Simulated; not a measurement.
The numbers below are computed, except where a source is named.
All-electron atom: a nucleus of charge 106.4 with 106 electrons in [Rn] 5f14 6d4 7s2.

Code: a radial shooting solver on a logarithmic mesh with Libxc functionals. Model: scalar-relativistic Kohn-Sham, LDA (Slater exchange, Perdew-Wang correlation), spin-unpolarised, spherical densities, point nucleus.

Energy parts (hartree):
| part | energy |
|---|---|
| total | -40925.9716 |
| kinetic | 52548.9883 |
| electron-nucleus | -107670.1855 |
| Hartree | 14795.4852 |
| exchange-correlation | -600.2596 |

Orbitals (lengths in bohr, moments of r in powers of bohr; r(max) is where P^2 peaks):
| orbital | occ. | eigenvalue (hartree) | <r^4> | <1/r> | r(max) | <r> |
|---|---|---|---|---|---|---|
| 1s | 2 | -6177.797 | 8.474e-08 | 167.2 | 0.005975 | 0.01074 |
| 2s | 2 | -1226.884 | 0.00001070 | 39.37 | 0.03771 | 0.04512 |
| 2p | 6 | -949.5470 | 0.00001195 | 29.23 | 0.03416 | 0.04445 |
| 3s | 2 | -323.7478 | 0.0003792 | 14.16 | 0.1084 | 0.1173 |
| 3p | 6 | -249.2776 | 0.0005281 | 11.40 | 0.1156 | 0.1257 |
| 3d | 10 | -199.9689 | 0.0004194 | 10.36 | 0.09533 | 0.1154 |
| 4s | 2 | -89.58955 | 0.007191 | 6.195 | 0.2403 | 0.2509 |
| 4p | 6 | -65.48662 | 0.01116 | 5.142 | 0.2655 | 0.2783 |
| 4d | 10 | -46.71090 | 0.01360 | 4.620 | 0.2680 | 0.2872 |
| 4f | 14 | -28.51734 | 0.01290 | 4.274 | 0.2269 | 0.2746 |
| 5s | 2 | -21.95684 | 0.1091 | 2.909 | 0.4825 | 0.5005 |
| 5p | 6 | -14.05722 | 0.1952 | 2.410 | 0.5481 | 0.5753 |
| 5d | 10 | -7.40268 | 0.3549 | 2.041 | 0.6064 | 0.6566 |
| 6s | 2 | -3.59718 | 2.280 | 1.266 | 0.9851 | 1.065 |
| 6p | 6 | -1.66769 | 6.318 | 0.9630 | 1.205 | 1.353 |
| 5f | 14 | -1.31624 | 1.352 | 1.543 | 0.6968 | 0.8496 |
| 7s | 2 | -0.37339 | 128.1 | 0.4429 | 2.443 | 2.844 |
| 6d | 4 | -0.26927 | 63.00 | 0.5855 | 1.695 | 2.209 |

The highest occupied level is 6d at -7.327 eV. Summed over all electrons, <r^2> = 79.05 bohr^2, which gives a Langevin (diamagnetic) susceptibility term of -62.6 x 10^-6 cm^3/mol.

The run behind this took 0.29 s on one thread (processor not recorded).
